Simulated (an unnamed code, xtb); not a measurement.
# Relative energy of two structures of C3H5BO2

Structure a is a singlet given by its coordinates and structure b is `B[C@@H]1O[C@H]1C=O`, a singlet. Both are isolated molecules in the gas phase, relaxed with PBE0-D3(BJ)/def2-SVP; the shapes shown needn't be the lowest conformers.

a (Å):

```tsv
atom	x (Å)	y (Å)	z (Å)
C	-0.9236	1.2085	0.5455
C	0.3178	1.7212	-0.1094
C	0.5484	0.8293	-1.2583
B	-1.4022	-0.0907	-0.2621
O	-0.9173	2.3900	-0.2542
O	-0.3059	-0.0414	-1.4500
H	-2.4883	-0.0129	-0.8031
H	-1.1891	-1.1623	0.2799
H	-1.0223	1.4013	1.6209
H	1.1401	2.2699	0.3608
H	1.4093	0.8818	-1.9446
```

Close contacts (Å): C1–C2 1.49, C1–B4 1.60, C1–O5 1.43, C2–C3 1.47, C2–O5 1.41, C3–O6 1.23, B4–O6 1.62, C1–H9 1.10, C2–H10 1.09, C3–H11 1.10, B4–H7 1.22, B4–H8 1.22.

b (Å):

```xyz
11

C    -0.4290    1.1565    0.4698
C    -0.4011    1.0562   -1.0309
C     0.8815    0.5826   -1.6312
B    -1.7908    0.7186    1.0505
O    -0.3599    2.2862   -0.3861
O     0.9463   -0.2436   -2.4979
H    -2.7934    1.2822    0.6878
H    -1.8419   -0.2226    1.8039
H     0.5238    0.9209    0.9668
H    -1.3122    0.8077   -1.5923
H     1.7856    1.0759   -1.1872
```

Runs give these differences E(b) − E(a): GFN2-xTB +0.770 eV; HF/STO-3G +1.276 eV (at GFN2-xTB geometries); r2SCAN-D4/def2-SVP +0.568 eV (at GFN2-xTB geometries).

Task: Estimate E(b) − E(a) at the level CCSD(T)/def2-SVP + ΔMP2/def2-TZVPP.

Result: Calculated at CCSD(T)/def2-SVP + ΔMP2/def2-TZVPP: E(b) − E(a) = +0.431 eV, so structure a lies lower.

Level by level:

```csv
level,geometry,E(b) − E(a) (eV),departure from the last row (eV),"job, with rough time for the two"
GFN2-xTB,GFN2-xTB,+0.770,+0.339,optimisation
HF/STO-3G,GFN2-xTB,+1.276,+0.845,"single point, 0.38 s"
r2SCAN-D4/def2-SVP,GFN2-xTB,+0.568,+0.138,"single point, 2.9 s"
PBE0-D3(BJ)/def2-SVP,PBE0-D3(BJ)/def2-SVP,+0.572,+0.142,"optimisation, 41 s"
HF/def2-SVP,PBE0-D3(BJ)/def2-SVP,+0.041,−0.389,part of the CCSD(T) run
MP2/def2-SVP,PBE0-D3(BJ)/def2-SVP,+0.433,+0.002,part of the CCSD(T) run
CCSD(T)/def2-SVP,PBE0-D3(BJ)/def2-SVP,+0.431,0.000,single point
CCSD(T)/def2-SVP + ΔMP2/def2-TZVPP,PBE0-D3(BJ)/def2-SVP,+0.431,,"single point, 36 s"
```

The levels shown agree on the order. The largest departure from CCSD(T)/def2-SVP + ΔMP2/def2-TZVPP is that of HF/STO-3G, 0.845 eV. The last row adds to CCSD(T) the change of the MP2 difference between the two basis sets, here 0.000 eV.

With harmonic frequencies from PBE0-D3(BJ)/def2-SVP (ideal gas, rigid rotor, one conformer each, 298.15 K, 1 atm): on the last row, ΔE + ΔZPE = +0.359, ΔH = +0.396, ΔG = +0.306 eV.

The correlated steps freeze 6 core orbitals. Run with the unnamed code, xtb 6.7.1; the last row on 2 threads of Intel(R) Xeon(R) Platinum 8375C CPU @ 2.90GHz (Ice Lake) on a shared host.
